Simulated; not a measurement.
Polarisability of the bohrium ion Bh+, [Rn] 5f14 6d4 7s2, at imaginary frequency. Method: scalar-relativistic Kohn-Sham, LDA (Slater exchange, VWN5 correlation), spin-polarised, spherical densities, finite nucleus; open shells are filled with parallel spins first (spin-orbit coupling, left out, can overturn this in heavy ions); Fermi nuclear charge, rms radius 5.97 fm (estimated from 0.836 A^(1/3) + 0.57 fm); computed with a radial shooting solver on a logarithmic mesh with Libxc functionals. Response by self-consistent Sternheimer equations with the Hartree and adiabatic LDA kernel, the relativistic mass of each level held fixed and spin-orbit coupling left out.

| w (hartree) | alpha1(iw) (bohr^3) |
|---|---|
| 0.00266 | 31.19 |
| 0.0143 | 31.15 |
| 0.0360 | 30.91 |
| 0.0697 | 30.17 |
| 0.118 | 28.46 |
| 0.186 | 25.41 |
| 0.280 | 21.06 |
| 0.413 | 16.13 |
| 0.605 | 11.51 |
| 0.892 | 7.701 |
| 1.35 | 4.832 |
| 2.12 | 2.790 |
| 3.59 | 1.416 |
| 6.94 | 0.5622 |
| 17.5 | 0.1287 |

Static values: alpha1 = 31.19 bohr^3 (4.622 angstrom^3; uncoupled 60.60). C6 = 337.0, triple-dipole C9 = 7216 atomic units. One-pole (London) frequency 4 C6 / (3 alpha1^2) = 0.462 hartree, against 0.518 for minus the highest occupied eigenvalue.

Run time: the calculation behind this took 1.9 s of wall time on one thread (processor not recorded).
